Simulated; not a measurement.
A set of 12 reactions (substitution), with CCSD(T)/CBS values in kJ/mol:

```csv
reaction,ΔE
`BCC(B)C` + NH₃ → `BCC(C)N` + BH₃,85.4
`C/C=C(\O)[SiH3]` + `[SiH3]N[AsH2]` → `C[AsH]N[SiH3]` + `C=C(O)[SiH3]`,-13.4
`OC(O)[SiH3]` + `C[SeH]` → `C[Se]C(O)O` + SiH₄,2.8
`C/C([SiH3])=C\F` + `[OH][InH][Br]` → `C[O][InH][Br]` + `F/C=C/[SiH3]`,60.9
`CC[O][GeH]([F])[F]` + `[SH][Ge][Cl]` → `C[S][Ge][Cl]` + `C[O][GeH]([F])[F]`,14.4
`C[CH2][AlH][CH2]N` + `PS` → `NCSP` + `C[CH2][AlH2]`,10.9
`C#[C][GaH2]` + `C[SeH]` → `C#C[Se]C` + `[GaH3]`,77.4
`C[O][GeH2][OH]` + `SBCl` → `CSBCl` + `[OH][GeH2][OH]`,-52.0
`C[SiH2][AlH][OH]` + `N=C(O)Cl` → `C/N=C(/O)Cl` + `[OH][AlH][SiH3]`,59.0
`BCC(C)N` + H–F → `BCC(N)F` + CH₄,-4.2
`CC(C)[O][GeH2][F]` + `BNC(C)C` → `BN(C(C)C)C(C)C` + `[OH][GeH2][F]`,-6.5
`CC(C)CCCl` + NH₃ → `CC(C)CN` + `CCl`,46.9
```

Isolated molecules relaxed with PBE0-D4/def2-TZVP; ΔE leaves out vibrations. CCSD(T)/CBS adds triple-zeta CCSD(T) − MP2 to the extrapolated MP2 energy (def2 sets, frozen cores). This one scheme is used for every species. Double bonds are as drawn, so ΔE can hold a change between cis and trans. Functionals use def2-TZVPP. B3LYP here is the variant with VWN-RPA as its local correlation; programs differ in this. def2 core potentials past Kr. For As, Br, Ga, Ge, In, Se outer-core shells are correlated without core-valence functions, which leaves a few kJ/mol of doubt a bond. Scalar relativity is left out up to krypton. Each species was taken in one conformer, which may not be the lowest.

(1) Give the mean, mean absolute and largest difference (level minus CCSD(T)/CBS, kJ/mol) for: PBE-D4, r2SCAN-D4, PBE0-D4, B3LYP-D4, ωB97X-V, B2PLYP, PBE, r2SCAN, PBE0, HF/def2-TZVPP, MP2/def2-TZVPP, SCS-MP2/def2-TZVPP, MP2/def2-QZVPP, MP2/CBS(def2). (Best estimate.)

The largest T1 diagnostic in the set is 0.014, for `C[O][InH][Br]` (customary mark 0.02).

CCSD(T)/CBS is a level of theory with its own doubt, and the functionals carry their triple-zeta basis error, so these figures describe this set and don't rank the functionals.

Results:

(1) Computed: 
| level | mean | mean absolute | largest |
| --- | --- | --- | --- |
| PBE-D4 | -2.1 | 7.2 | 23.5 |
| r2SCAN-D4 | -1.6 | 5.6 | -20.9 |
| PBE0-D4 | -0.8 | 4.7 | 14.5 |
| B3LYP-D4 | -3.9 | 6.7 | -19.3 |
| ωB97X-V | -2.5 | 5.5 | -18.0 |
| B2PLYP | -2.5 | 5.5 | -18.1 |
| PBE | -1.7 | 8.5 | 21.3 |
| r2SCAN | -1.5 | 6.1 | -22.6 |
| PBE0 | -0.5 | 6.1 | -15.1 |
| HF/def2-TZVPP | -5.0 | 17.1 | -71.2 |
| MP2/def2-TZVPP | -0.3 | 4.2 | 11.1 |
| SCS-MP2/def2-TZVPP | -2.1 | 2.9 | -10.4 |
| MP2/def2-QZVPP | 0.3 | 4.9 | 13.4 |
| MP2/CBS(def2) | 0.6 | 5.5 | 14.6 |

Wall-clock times of runs on species here (2 to 24 atoms): PBE-D4/def2-TZVPP single point (45 runs), 0.2 to 20 s each on 2 to 4 threads, plus one NVIDIA H100 GPU for 3 of the runs; r2SCAN-D4/def2-TZVPP single point (45 runs), 0.5 to 21 s each on 2 to 4 threads, plus one NVIDIA H100 GPU for 3 of the runs; PBE0-D4/def2-TZVP relaxation (45 runs), 0.76 to 59 s each on 2 to 4 threads, plus one NVIDIA H100 GPU for 4 of the runs; PBE0-D4/def2-TZVP vibrational analysis (38 runs), 1.2 s to 4.6 min each on 2 to 4 threads, plus one NVIDIA H100 GPU for 2 of the runs. They ran on various AMD EPYC, Arm Neoverse and Intel Xeon processors (where recorded). Some hosts and some GPUs were shared with other jobs. The program was a development build.
